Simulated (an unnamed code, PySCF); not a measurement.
Stretching the B1–H2 bond in BH6N (SMILES B.N) (multiplicity 1 held, fragments rigid). Energies count from the point at 1.208 Å.
Geometry at that point (charge 0, multiplicity 1):
```xyz
8

B      0.24111     0.71647     0.54143
H      1.06053     0.26654     1.30683
H      0.69017     1.54277    -0.21704
H     -0.78509     1.06009     1.07862
N     -0.18886    -0.56121    -0.42411
H     -0.58239    -1.31761     0.12826
H      0.61665    -0.92531    -0.92480
H     -0.88340    -0.28034    -1.11029
```

R- and RO- levels are restricted; in cc, def2 and unpolarised 6-31G sets they are followed outwards from rest. Unrestricted levels (U-) break spin symmetry where that is lower. Active spaces are followed from a long bond inwards. Levels need not reach the same state.

Correlated levels freeze the cores. Rows in 3-21G, 6-31G* carry no dispersion term and start afresh at each structure (6-31G* with six Cartesian d functions).

Codes used: unnamed code (Gaussian basis) for Hartree–Fock, density functionals and correlated methods; PySCF for 3-21G rows, 6-31G* rows. Values without a source in brackets are computed.

Energies in kJ/mol.

```
R (Å)  R-HF/3-21G  R-HF/cc-pVTZ  R-BP86/6-31G*  U-CCSD/cc-pVTZ  U-CCSD(T)/cc-pVTZ  FIC-MRCISD+Q on CASSCF(2,2)/cc-pVTZ
-----  ----------  ------------  -------------  --------------  -----------------  -----------------------------------
0.967         102            96            104              95                 95                                   95
1.087          21            19             23               …                 19                                   19
1.208           0             0              0               0                  0                                    0
1.329          13            12              9              12                 12                                   12
1.450          43            41             36               …                 40                                   40
1.631         102           100             89              97                 96                                   95
1.812         167           162            147             157                155                                  154
2.114         274           261            237             250                246                                  243
2.416         371           347            313             327                321                                  315
2.779         471           431            384               …                387                                  377
3.262         582           519            452             436                435                                  423
3.866         689           601            506             448                450                                  445
```

### Question
Complete the blanks.

### Answer

- 2.779, U-CCSD/cc-pVTZ: 394
- 1.450, U-CCSD/cc-pVTZ: 41
- 1.087, U-CCSD/cc-pVTZ: 19

Doubts at one or more of the structures used: a restricted determinant that unrestricted orbitals would lower (R-HF/3-21G, R-HF/cc-pVTZ, R-BP86/6-31G*); a spin-contaminated determinant (U-CCSD/cc-pVTZ, U-CCSD(T)/cc-pVTZ); T1 above 0.05 (U-CCSD/cc-pVTZ, U-CCSD(T)/cc-pVTZ).

The unnamed code is a quantum-chemistry and plane-wave program.
